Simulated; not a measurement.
Mean bond length (Å) of eight halogen compounds: PBE-D3(BJ) beside PBE0-D3(BJ), computed with an electronic-structure code for isolated molecules in the bases named; differences from unrounded values. The eight are the first of their class met in an unordered collection, after screening for sound electronic states; none was chosen by its value. Each level has its own optimised geometry.

```json
[
 {"molecule": "(1Z)-1,2-difluorobuta-1,3-diene (C4H4F2), SMILES C=C/C(F)=C/F", "basis": "def2-SVP", "PBE0-D3(BJ)": "1.239", "PBE-D3(BJ)": "1.249", "difference": "0.010"},
 {"molecule": "1-bromobuta-1,2-diene (C₄H₅Br), SMILES C(Br)=C=CC", "basis": "def2-SVP", "PBE0-D3(BJ)": "1.278", "PBE-D3(BJ)": "1.288", "difference": "0.010"},
 {"molecule": "C₅H₃Br, SMILES C#CC(Br)=C=C", "basis": "def2-SVP", "PBE0-D3(BJ)": "1.304", "PBE-D3(BJ)": "1.314", "difference": "0.010"},
 {"molecule": "2-chloro-3,3-difluoroprop-1-ene (C3H3ClF2), SMILES C=C(Cl)C(F)F", "basis": "def2-SVP", "PBE0-D3(BJ)": "1.318", "PBE-D3(BJ)": "1.330", "difference": "0.012"},
 {"molecule": "2-bromo-1,1-difluoroethane (C2H3BrF2), SMILES C(F)(CBr)F", "basis": "def2-SVP", "PBE0-D3(BJ)": "1.348", "PBE-D3(BJ)": "1.361", "difference": "0.013"},
 {"molecule": "1-chloro-2-fluorocyclobutene (C₄H₄ClF), SMILES FC1=C(Cl)CC1", "basis": "def2-SVP", "PBE0-D3(BJ)": "1.333", "PBE-D3(BJ)": "1.343", "difference": "0.011"},
 {"molecule": "1-ethenyl-1-fluorocyclopropane (C₅H₇F), SMILES C=CC1(F)CC1", "basis": "def2-SVP", "PBE0-D3(BJ)": "1.255", "PBE-D3(BJ)": "1.265", "difference": "0.010"},
 {"molecule": "(Z)-1,3,3-trifluoroprop-1-ene (C3H3F3), SMILES F/C=C\\C(F)F", "basis": "def2-SVP", "PBE0-D3(BJ)": "1.268", "PBE-D3(BJ)": "1.280", "difference": "0.012"}
]
```

PBE-D3(BJ) lies below PBE0-D3(BJ) in 0 and above it in 8 of the eight; the mean signed difference is 0.011 and the largest 0.013 Å.
